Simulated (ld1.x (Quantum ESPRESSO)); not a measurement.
## Pseudopotential generation for holmium: RRKJ, revPBE, fully relativistic.

| Property | Result |
| --- | --- |
| Element | holmium |
| Generator | ld1.x (Quantum ESPRESSO) 7.5 |
| Type | norm-conserving RRKJ (Kleinman–Bylander form) |
| Functional | revPBE |
| Relativity | fully relativistic |
| Frozen core | [Xe] |
| Valence charge | 13 |
| Reference configuration | 4f11 5d1 6s1 6p0 |
| Partial waves | 6p (bound, empty): rc 3.15 bohr; 5d (bound): rc 3.35 bohr; 4f (bound): rc 0.90 bohr; 6s (bound): rc 3.15 bohr |
| Local potential | the s channel |
| Core correction | Bessel-smoothed model core inside 0.85 bohr |

Open shells are filled in proportion to 2j + 1 (rel_dist='average').

All-electron outer shells of the reference configuration (revPBE, scalar-relativistic, ld1.x):

```json
{"shell": "5s", "level (eV)": "-49.75", "outermost node (bohr)": "0.61", "outermost maximum (bohr)": "1.14"}
{"shell": "5p", "level (eV)": "-25.30", "outermost node (bohr)": "0.66", "outermost maximum (bohr)": "1.29"}
{"shell": "6s", "level (eV)": "-3.61", "outermost node (bohr)": "1.55", "outermost maximum (bohr)": "3.47"}
{"shell": "4f", "level (eV)": "-2.57", "outermost node (bohr)": "–", "outermost maximum (bohr)": "0.53"}
{"shell": "6p", "level (eV)": "-1.16", "outermost node (bohr)": "1.91", "outermost maximum (bohr)": "4.99"}
{"shell": "5d", "level (eV)": "-0.81", "outermost node (bohr)": "0.75", "outermost maximum (bohr)": "2.16"}
```

(1) Is a potential produced?

Answers

(1) No. ld1.x (Quantum ESPRESSO) 7.5 stopped with "compute_chi: n is too large": the Bessel-function wave could not be built (negative determinant in compute_phi), and the routine for χ then failed on it.

Run time: the run behind this lasted 0.16 s of wall time on one thread (processor not recorded).
